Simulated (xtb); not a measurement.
xtb input (GFN2-xTB):

```bash
xtb mol.xyz --gfn 2 --ohess tight --chrg -1 --uhf 0
```
mol.xyz:
```
4

Sn    -0.01545989     0.01928561     0.34903403
F      1.81930481    -1.07210042    -0.07181545
F      0.02301362     2.10092375    -0.07429563
F     -1.86024892    -1.01631867    -0.06421407
```

Output:

```
           -------------------------------------------------
          |                Calculation Setup                |
           -------------------------------------------------

           -------------------------------------------------
          |                 G F N 2 - x T B                 |
           -------------------------------------------------

        Reference                      10.1021/acs.jctc.8b01176
      * Hamiltonian:
        H0-scaling (s, p, d)           1.850000    2.230000    2.230000
        zeta-weighting                 0.500000
      * Dispersion:
        s8                             2.700000
        a1                             0.520000
        a2                             5.000000
        s9                             5.000000
      * Repulsion:
        kExp                           1.500000    1.000000
        rExp                           1.000000
      * Coulomb:
        alpha                          2.000000
        third order                    shell-resolved
        anisotropic                    true
        a3                             3.000000
        a5                             4.000000
        cn-shift                       1.200000
        cn-exp                         4.000000
        max-rad                        5.000000

          ...................................................
          :                      SETUP                      :
          :.................................................:
          :  # basis functions                  22          :
          :  # atomic orbitals                  21          :
          :  # shells                            9          :
          :  # electrons                        26          :
          :  max. iterations                   250          :
          :  Hamiltonian                  GFN2-xTB          :
          :  restarted?                      false          :
          :  GBSA solvation                  false          :
          :  PC potential                    false          :
          :  electronic temp.          300.0000000     K    :
          :  accuracy                    1.0000000          :
          :  -> integral cutoff          0.2500000E+02      :
          :  -> integral neglect         0.1000000E-07      :
          :  -> SCF convergence          0.1000000E-05 Eh   :
          :  -> wf. convergence          0.1000000E-03 e    :
          :  Broyden damping             0.4000000          :
          :  net charge                         -1          :
          :  unpaired electrons                  0          :
          ...................................................

 iter      E             dE          RMSdq      gap      omega  full diag
   1    -16.5010344 -0.165010E+02  0.277E+01    2.82       0.0  T
   2    -16.6006347 -0.996003E-01  0.724E+00    6.49       1.0  T
   3    -16.6845144 -0.838797E-01  0.159E+01    3.93       1.0  T
   4    -16.7065978 -0.220834E-01  0.401E+00    5.01       1.0  T
   5    -16.7336399 -0.270421E-01  0.816E-01    5.60       1.0  T
   6    -16.7344705 -0.830602E-03  0.105E+00    5.35       1.0  T
[...]
 ---------------------------------------------------------------------------

Topologies differ in total number of bonds
Writing topology from bond orders to xtbtopo.mol

molecular dipole:
                 x           y           z       tot (Debye)
 q only:        0.016      -0.011       0.999
   full:        0.016      -0.009       1.452       3.690
molecular quadrupole (traceless):
                xx          xy          yy          xz          yz          zz
 q only:       -7.142      -0.019      -7.173       0.015       0.070      14.315
  q+dip:       -7.706      -0.020      -7.738       0.005       0.087      15.443
   full:       -9.543      -0.026      -9.585       0.017       0.096      19.128

           -------------------------------------------------
          |                Geometry Summary                 |
           -------------------------------------------------

      molecular mass/u    :      175.7053221
   center of mass at/Å    :       -0.0083008       0.0089835       0.3019757
  moments of inertia/u·Å² :        0.1489089E+03   0.1492283E+03   0.2677618E+03
rotational constants/cm⁻¹ :        0.1132077E+00   0.1129654E+00   0.6295758E-01

           -------------------------------------------------
          |               Frequency Printout                |
           -------------------------------------------------
 projected vibrational frequencies (cm⁻¹)
eigval :       -0.00    -0.00    -0.00     0.00     0.00     0.00
eigval :       65.62   100.58   100.83   298.13   298.25   340.75
 reduced masses (amu)
   1: 38.00   2: 33.90   3: 55.97   4: 65.44   5: 56.94   6: 72.42   7: 45.43   8: 27.06
   9: 27.03  10: 39.98  11: 40.02  12: 24.92
 IR intensities (km·mol⁻¹)
   1:  5.65   2:  0.50   3:  5.68   4:  0.60   5: 10.37   6:  8.81   7: 56.43   8: 12.19
   9: 12.14  10:171.31  11:171.72  12: 37.44
 Raman intensities (Ä⁴*amu⁻¹)
   1:  0.00   2:  0.00   3:  0.00   4:  0.00   5:  0.00   6:  0.00   7:  0.00   8:  0.00
   9:  0.00  10:  0.00  11:  0.00  12:  0.00
 output can be read by thermo (or use thermo option).
 writing <g98.out> molden fake output.
 recommended (thermochemical) frequency scaling factor: 1.0
           -------------------------------------------------
          |             Thermodynamic Functions             |
           -------------------------------------------------

c3v symmetry found (for desy threshold:  0.10E+00) used in thermo

          ...................................................
          :                      SETUP                      :
          :.................................................:
          :  # frequencies                           6      :
          :  # imaginary freq.                       0      :
          :  linear?                             false      :
          :  only rotor calc.                    false      :
          :  symmetry                              c3v      :
          :  rotational number                       3      :
          :  scaling factor                  1.0000000      :
          :  rotor cutoff                   50.0000000 cm⁻¹ :
          :  imag. cutoff                  -20.0000000 cm⁻¹ :
          :.................................................:

    mode    ω/cm⁻¹     T·S(HO)/kcal·mol⁻¹    T·S(FR)/kcal·mol⁻¹   T·S(vib)
   ------------------------------------------------------------------------
       1     65.62    -1.27629 ( 74.79%)    -0.97563 ( 25.21%)    -1.20048
Note: The following floating-point exceptions are signalling: IEEE_DENORMAL
normal termination of xtb
       2    100.58    -1.02656 ( 94.24%)    -0.84924 (  5.76%)    -1.01635
       3    100.83    -1.02508 ( 94.30%)    -0.84849 (  5.70%)    -1.01502
       4    298.13    -0.42557 ( 99.92%)    -0.52752 (  0.08%)    -0.42565
       5    298.25    -0.42537 ( 99.92%)    -0.52740 (  0.08%)    -0.42545
   ------------------------------------------------------------------------

   temp. (K)  partition function   enthalpy   heat capacity  entropy
                                   cal/mol     cal/K/mol   cal/K/mol   J/K/mol
 298.15  VIB   53.0                 2187.302     10.459     14.904
         ROT  0.621E+05              888.752      2.981     24.914
         INT  0.329E+07             3076.054     13.440     39.817
         TR   0.225E+28             1481.254      4.968     41.379
         TOT                        4557.3079    18.4082    81.1965   339.7263

       T/K    H(0)-H(T)+PV         H(T)/Eh          T*S/Eh         G(T)/Eh
   ------------------------------------------------------------------------
    298.15    0.726253E-02    0.100058E-01    0.385791E-01   -0.285733E-01
   ------------------------------------------------------------------------

         :::::::::::::::::::::::::::::::::::::::::::::::::::::
         ::                  THERMODYNAMIC                  ::
         :::::::::::::::::::::::::::::::::::::::::::::::::::::
         :: total free energy         -16.770134290149 Eh   ::
         ::.................................................::
         :: total energy              -16.741561007835 Eh   ::
         :: zero point energy           0.002743283714 Eh   ::
         :: G(RRHO) w/o ZPVE           -0.031316566028 Eh   ::
         :: G(RRHO) contrib.           -0.028573282314 Eh   ::
         :::::::::::::::::::::::::::::::::::::::::::::::::::::

optimized geometry written to: xtbopt.xyz

           -------------------------------------------------
          | TOTAL ENERGY              -16.741561007835 Eh   |
          | TOTAL ENTHALPY            -16.731555191626 Eh   |
          | TOTAL FREE ENERGY         -16.770134290149 Eh   |
          | GRADIENT NORM               0.000143645081 Eh/α |
          | HOMO-LUMO GAP               5.582718193194 eV   |
           -------------------------------------------------

------------------------------------------------------------------------
------------------------------------------------------------------------
 total:
 SCF:
 ANC optimizer:
 analytical hessian:
```
